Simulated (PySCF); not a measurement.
Geometries of 2 isomers of C6H6O2, from PBE0-D3(BJ)/def2-SVP geometry optimisation, gas phase (PySCF). One conformer each, no zero-point energy, no frequencies.

Question: Which is lower in electronic energy at this level?
A.
```xyz
14
angstrom
C      2.344   -1.553    1.380
C      1.848   -0.576    0.868
C      1.243    0.604    0.258
C     -0.260    0.543    0.212
C     -1.071    1.386    0.854
O     -0.637   -0.507   -0.599
C     -1.898   -0.928   -0.780
O     -2.892   -0.464   -0.309
H      2.783   -2.420    1.837
H      1.545    1.507    0.808
H      1.624    0.712   -0.773
H     -2.154    1.316    0.799
H     -0.616    2.169    1.462
H     -1.866   -1.802   -1.463
```
B.
```xyz
14
angstrom
C     -2.094   -0.243   -0.486
C     -1.163    0.726    0.197
O     -1.562    1.746    0.715
C      0.274    0.376    0.208
C      0.959   -0.758   -0.350
C      2.273   -0.582   -0.050
O      2.448    0.565    0.647
C      1.249    1.137    0.799
H     -2.024   -1.239   -0.020
H     -1.818   -0.360   -1.546
H     -3.124    0.129   -0.412
H      0.528   -1.590   -0.902
H      3.171   -1.160   -0.253
H      1.206    2.078    1.342
```

Answer: B. That is `CC(=O)c1ccoc1`, 52.6 kcal/mol below the other.

| SMILES | atoms numbered as above | E (Eh) | relative (kcal/mol) | relative (kJ/mol) | dipole (D) |
| --- | --- | --- | --- | --- | --- |
| CC(=O)c1ccoc1 | [CH3:1][C:2](=[O:3])[c:4]1[cH:5][cH:6][o:7][cH:8]1 | -381.97141 | 0.0 | 0.0 | 3.02 |
| C#CCC(=C)OC=O | [CH:1]#[C:2][CH2:3][C:4](=[CH2:5])[O:6][CH:7]=[O:8] | -381.88757 | 52.6 | 220.1 | 1.63 |

As drawn, the lower has an aromatic ring, which the higher lacks; the higher has a C≡C bond, a C(=O)–O unit and a C=C bond outside aromatic rings, which the lower lacks.

Time and hardware: of two timed runs behind this (PBE0-D3(BJ)/def2-SVP geometry optimisation; inputs of 14 atoms), the shorter needed 56 s of wall time and the longer 2.1 min, on one thread of Intel Xeon 6975P-C (where recorded). Some hosts were shared with other jobs.
